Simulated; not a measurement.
Pa V, configuration [Rn] 5f1.

Method: Dirac Kohn-Sham, PBEsol, spin-unpolarised, spherical densities, finite nucleus; open shells fill j = l - 1/2 first; Fermi nuclear charge, rms radius 5.6995 fm; computed with a radial shooting solver on a logarithmic mesh with Libxc functionals.

Energy parts (hartree):
| part | energy |
|---|---|
| total | -27277.2020 |
| kinetic | 33165.9291 |
| electron-nucleus | -70062.3340 |
| Hartree | 10080.0910 |
| exchange-correlation | -460.8880 |

Orbitals (lengths in bohr, moments of r in powers of bohr; <r^-3> diverges for s and p1/2; r(90%) holds 90 % of the orbital's charge):
| orbital | occ. | eigenvalue (hartree) | <r^-3> | r(90%) | <1/r> | <r^4> |
|---|---|---|---|---|---|---|
| 1s1/2 | 2 | -4139.093 | - | 0.0257 | 120.1 | 2.082e-07 |
| 2s1/2 | 2 | -771.0277 | - | 0.0909 | 30.29 | 0.00002841 |
| 2p1/2 | 2 | -744.0428 | - | 0.0788 | 30.27 | 0.00001627 |
| 2p3/2 | 4 | -610.8991 | 33940 | 0.0922 | 22.50 | 0.00003018 |
| 3s1/2 | 2 | -194.9218 | - | 0.221 | 11.04 | 0.001011 |
| 3p1/2 | 2 | -182.4854 | - | 0.213 | 10.95 | 0.0008578 |
| 3p3/2 | 4 | -151.9030 | 8377 | 0.238 | 8.901 | 0.001346 |
| 3d3/2 | 4 | -131.8333 | 1489 | 0.213 | 8.805 | 0.0008550 |
| 3d5/2 | 6 | -125.5886 | 1153 | 0.220 | 8.385 | 0.0009734 |
| 4s1/2 | 2 | -50.30810 | - | 0.467 | 4.730 | 0.02068 |
| 4p1/2 | 2 | -44.69413 | - | 0.470 | 4.624 | 0.02109 |
| 4p3/2 | 4 | -36.76228 | 2195 | 0.521 | 3.915 | 0.03186 |
| 4d3/2 | 4 | -27.71726 | 364.9 | 0.531 | 3.735 | 0.03373 |
| 4d5/2 | 6 | -26.25335 | 275.1 | 0.546 | 3.587 | 0.03784 |
| 4f5/2 | 6 | -14.37492 | 67.27 | 0.559 | 3.316 | 0.04145 |
| 4f7/2 | 8 | -13.99746 | 63.05 | 0.567 | 3.260 | 0.04385 |
| 5s1/2 | 2 | -12.15350 | - | 0.964 | 2.091 | 0.3808 |
| 5p1/2 | 2 | -9.98739 | - | 1.01 | 1.980 | 0.4603 |
| 5p3/2 | 4 | -8.13300 | 511.4 | 1.12 | 1.720 | 0.7006 |
| 5d3/2 | 4 | -4.94447 | 69.79 | 1.29 | 1.497 | 1.209 |
| 5d5/2 | 6 | -4.66929 | 51.94 | 1.33 | 1.443 | 1.370 |
| 6s1/2 | 2 | -2.97612 | - | 2.09 | 0.8987 | 8.397 |
| 6p1/2 | 2 | -2.33029 | - | 2.32 | 0.8068 | 12.65 |
| 6p3/2 | 4 | -1.99307 | 91.90 | 2.59 | 0.7088 | 19.49 |
| 5f5/2 | 1 | -1.40451 | 5.876 | 2.16 | 0.9490 | 9.355 |
| 5f7/2 | 0 | -1.37321 | 5.417 | 2.20 | 0.9300 | 10.09 |

The highest occupied level is 5f5/2 at -38.219 eV. The electron density at the nucleus is 5.715e+06 e/bohr^3. The density falls to 0.001 e/bohr^3 at r = 3.47 bohr. For comparison, the ionisation energy in NIST's Atomic Spectra Database is 44.3 eV (theoretical). In exact Kohn-Sham theory the highest level is minus the ionisation energy, but local and semilocal functionals leave it too shallow, through self-interaction and a potential that decays too fast; potentials with the right tail come closer.

Beside tabulated values, note that spin-unpolarised runs miss the spin-polarisation part of the exchange energy of open shells.

Time and hardware: the run behind this took 0.21 s on one thread (processor not recorded).
